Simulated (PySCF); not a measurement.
Isomers of C7H9O2P, from PBE0-D3(BJ)/def2-SVP geometry optimisation, gas phase (PySCF). One conformer each, no zero-point energy, no frequencies.

Task: Which isomer lies lowest at this level?
A. `[CH3:1][C@@H:2]1[CH2:3][P@@:4]1(=[O:5])[c:6]1[cH:7][cH:8][o:9][cH:10]1` with C3–P4–C6–C7 24°: A = 2654, B = 730.2, C = 637.1 MHz, dipole 4.03 D
B. `[CH2:1]=[CH:2][C:3]1=[C:4]([CH3:5])[P@:6]1(=[O:7])[C:8]([CH3:9])=[O:10]` with C1–C2–C3–C4 -178°, C4–P6–C8–C9 161°: A = 1375, B = 868.9, C = 771.7 MHz, dipole 2.26 D
C. `[CH3:1][P@:2](=[O:3])([OH:4])[c:5]1[cH:6][cH:7][cH:8][cH:9][cH:10]1` with C1–P2–O4–H 169°, C1–P2–C5–C6 -113°: A = 2376, B = 785.4, C = 691.0 MHz, dipole 3.28 D

Result: C. That is `C[P@](=O)(O)c1ccccc1`, 64.0 kcal/mol below the next.

```
                    SMILES                                                            mapped SMILES      E (Eh)  relative (kcal/mol)  relative (kJ/mol)  dipole (D)
      C[P@](=O)(O)c1ccccc1      [CH3:1][P@:2](=[O:3])([OH:4])[c:5]1[cH:6][cH:7][cH:8][cH:9][cH:10]1  -763.01295                  0.0                0.0        3.28
C[C@@H]1C[P@@]1(=O)c1ccoc1   [CH3:1][C@@H:2]1[CH2:3][P@@:4]1(=[O:5])[c:6]1[cH:7][cH:8][o:9][cH:10]1  -762.91091                 64.0              267.9        4.03
 C=CC1=C(C)[P@]1(=O)C(C)=O  [CH2:1]=[CH:2][C:3]1=[C:4]([CH3:5])[P@:6]1(=[O:7])[C:8]([CH3:9])=[O:10]  -762.87310                 87.8              367.2        2.26
```

As drawn, the lowest has an aromatic ring and an O–H bond, which the highest lacks; the highest has a three-membered ring, a C=O bond and a C=C bond outside aromatic rings, which the lowest lacks.

Time and hardware: 3 timed runs behind this (PBE0-D3(BJ)/def2-SVP geometry optimisation; inputs of 19 atoms) took 3.6 to 4.5 min of wall time each, on one thread of various Arm Neoverse processors. The hosts were shared, so the times are rough.
